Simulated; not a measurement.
ZrCp2MeH (C₁₁H₁₄Zr). The state is a singlet with charge 0. Geometry r2SCAN-D4/def2-SVP.

```xyz
26

Zr    0.189    0.182    0.206
C     1.250   -1.829    1.317
C     2.107   -1.469    0.241
C     1.391   -1.673   -0.968
C     0.097   -2.174   -0.638
C     0.016   -2.277    0.776
H     1.493   -1.759    2.379
H     3.128   -1.101    0.329
H     1.771   -1.492   -1.975
H    -0.682   -2.458   -1.347
H    -0.849   -2.617    1.347
C    -0.875    2.408   -0.367
C    -1.873    1.425   -0.587
C    -1.436    0.589   -1.649
C    -0.173    1.079   -2.100
C     0.168    2.209   -1.313
H    -0.896    3.179    0.406
H    -2.800    1.313   -0.024
H    -1.987   -0.252   -2.071
H     0.418    0.665   -2.918
H     1.069    2.813   -1.410
C    -0.819    0.424    2.188
H    -1.674    1.102    2.327
H     0.095    1.006    2.495
H    -0.904   -0.412    2.898
H     1.774    1.119    0.456
```

In the def2 sets Zr takes a core potential; there is no spin–orbit coupling.

Q: Estimate the orbital energies around the gap (eV) with PBE-D4/def2-TZVP, revPBE-D4/def2-TZVP, r2SCAN-D4/def2-TZVP, PBE0-D4/def2-SVP, PBE0-D4/def2-TZVP.

A: 
```tsv
orbital	PBE-D4/def2-TZVP	revPBE-D4/def2-TZVP	r2SCAN-D4/def2-TZVP	PBE0-D4/def2-SVP	PBE0-D4/def2-TZVP
HOMO−13	-9.70	-9.65	-10.08	-11.31	-11.27
HOMO−12	-9.33	-9.28	-9.68	-10.91	-10.87
HOMO−11	-9.31	-9.25	-9.67	-10.88	-10.83
HOMO−10	-9.31	-9.25	-9.65	-10.83	-10.80
HOMO−9	-9.25	-9.19	-9.59	-10.81	-10.77
HOMO−8	-9.22	-9.16	-9.55	-10.78	-10.73
HOMO−7	-9.09	-9.04	-9.44	-10.50	-10.51
HOMO−6	-8.91	-8.86	-9.26	-10.35	-10.35
HOMO−5	-6.51	-6.43	-6.69	-7.60	-7.57
HOMO−4	-6.43	-6.36	-6.59	-7.49	-7.45
HOMO−3	-6.22	-6.15	-6.44	-7.33	-7.34
HOMO−2	-6.06	-5.99	-6.22	-7.09	-7.04
HOMO−1	-5.92	-5.86	-6.16	-7.01	-7.00
HOMO	-5.63	-5.56	-5.85	-6.76	-6.78
LUMO	-1.96	-1.85	-1.77	-1.00	-1.04
LUMO+1	-0.82	-0.73	-0.61	0.05	-0.02
LUMO+2	-0.64	-0.54	-0.39	0.38	0.30
LUMO+3	-0.31	-0.30	0.03	0.69	0.34
LUMO+4	-0.23	-0.14	0.31	0.81	0.66
LUMO+5	0.06	0.08	0.60	0.90	0.72
```

Wall times with 26 atoms in the input: PBE0-D4/def2-SVP single point, 11 s; revPBE-D4/def2-TZVP single point, 13 s; PBE-D4/def2-TZVP single point, 16 s; r2SCAN-D4/def2-TZVP single point, 26 s; PBE0-D4/def2-TZVP single point, 28 s. They ran on 4 threads of Arm Neoverse V2. Launch command: `dft run in.yaml --threads 4 --pin off --events-out ev --progress --plain --max-ram 6963MiB`. Each time covers all that its run computed. The hosts were shared, so the times are rough. The program was a development build.
